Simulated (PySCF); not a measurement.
**NMR parameters of Hf(C5H4CN)Cl3**

Hf(C5H4CN)Cl3, C6H4Cl3HfN, point group C1.

Geometry:
```csv
atom,x (Å),y (Å),z (Å)
Hf1,-0.041,0.203,-1.439
C2,0.441,-0.777,0.826
C3,1.205,-1.977,0.893
N4,1.824,-2.954,0.959
C5,-0.979,-0.695,0.719
C6,-1.322,0.671,0.667
C7,-0.128,1.437,0.748
C8,0.962,0.550,0.849
H9,-1.658,-1.544,0.674
H10,-2.330,1.072,0.565
H11,-0.065,2.524,0.719
H12,2.017,0.812,0.919
Cl13,2.180,0.205,-2.194
Cl14,-1.068,2.059,-2.438
Cl15,-1.068,-1.662,-2.423
```

GIAO calculations in PySCF on the PBE0-D3(BJ)/def2-SVP structure: isolated species, scalar relativity only through the core potential, equivalent atoms averaged; basis pcSseg-1 (def2-TZVP on Hf).

(1) Give the isotropic shieldings (ppm) with B3LYP, PBE0.

(2) And the chemical shifts, against references computed in the same way?

(3) Which part of the shielding of Cl13/Cl14/Cl15 depends on the functional?

## Answers

(1) 
```tsv
atoms	environment	B3LYP	PBE0
Cl13/Cl14/Cl15	chlorine bonded to Hf	512	538
N4	nitrogen bonded to C	-70.9	-67.7
C5/C8	carbon bonded to 2 C, Hf, H	52.7	58.9
C6/C7	carbon bonded to 2 C, Hf, H	59.0	64.8
C3	carbon bonded to C, N	62.6	66.6
C2	carbon bonded to 3 C, Hf	77.0	82.7
H9/H12	hydrogen on a carbon bonded to 2 C, Hf	24.48	24.24
H10/H11	hydrogen on a carbon bonded to 2 C, Hf	24.92	24.68
HOMO–LUMO gap (eV)	–	5.50	5.91
```

(2) 
```csv
atoms,"nucleus, reference",B3LYP,PBE0
Cl13/Cl14/Cl15,"$^{35}$Cl, HCl",418,406
N4,"$^{15}$N, NH3",334.5,333.4
C5/C8,"$^{13}$C, TMS",126.5,125.5
C6/C7,"$^{13}$C, TMS",120.3,119.6
C3,"$^{13}$C, TMS",116.6,117.8
C2,"$^{13}$C, TMS",102.2,101.7
H9/H12,"$^{1}$H, TMS",6.90,7.02
H10/H11,"$^{1}$H, TMS",6.47,6.59
```

(3) Diamagnetic: B3LYP 1150, PBE0 1149 ppm; paramagnetic: B3LYP -638, PBE0 -611 ppm. The diamagnetic part, set mainly by inner electrons, hardly moves; the paramagnetic part goes with low-lying magnetically allowed excitations and carries the spread.

Hf is described by an effective core potential, so it has no shielding of its own here; spin–orbit effects on the atoms bonded to it, which can be large, are absent, and the values of these neighbours are rough. The averaged Cl atoms aren't alike in the static structure (σ from 498 to 521 ppm); the average presumes fast exchange among these sites. Experimental scales use liquid or dissolved standards, which lie at an offset from isolated NH3 (liquid NH3: subtract about 20 ppm). Unscaled 15N shifts of sp2 nitrogen come out 20 to 40 ppm too high even then.

Wall-clock times with 15 atoms in the input: B3LYP/pcSseg-1 Hf:def2-TZVP NMR shielding, 91 s; PBE0/pcSseg-1 Hf:def2-TZVP NMR shielding, 2.1 min. They ran on one thread of AMD EPYC. This isn't a like-for-like benchmark. The hosts were shared with other jobs, which can slow a run.
